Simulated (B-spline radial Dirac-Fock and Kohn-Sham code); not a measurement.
Scattering functions of Rf

System: atomic rutherfordium, 1s2 2s2 2p6 3s2 3p6 3d10 4s2 4p6 4d10 4f14 5s2 5p6 5d10 5f14 6s2 6p6 6d2 7s1 7p1 (an excited configuration).

The computed values come from a radial B-spline solver: configuration-average Dirac-Fock orbitals. f₀ is the Fourier transform of the spherical electron density, S the Waller-Hartree incoherent function, and s = sin θ/λ.

```
s (Å⁻¹)       f₀       S
      0  104.000   0.000
   0.05  102.258   2.176
   0.07  100.879   3.583
   0.09   99.314   5.009
   0.11   97.634   6.423
   0.14   94.975   8.502
   0.18   91.253  11.183
   0.22   87.417  13.731
   0.28   81.638  17.252
   0.36   74.290  21.510
   0.45   66.946  25.944
   0.57   58.872  31.303
   0.72   51.089  37.279
   0.91   43.775  43.924
   1.15   37.028  51.076
   1.45   30.660  58.426
   1.83   24.266  65.093
   2.32   18.362  71.258
   2.93   14.361  77.517
    3.7   11.732  83.650
   4.68    9.011  88.752
   5.92    6.465  92.797
   7.48    4.974  96.088
```

f₀ starts at the number of electrons, 104, and has fallen to half at s ≈ 0.70 Å⁻¹. The sum of ⟨r²⟩ over the electrons is 106.2 bohr². It fixes the forward electron scattering factor, f_e(0) = (a₀/3)Σ⟨r²⟩ = 18.737 Å.
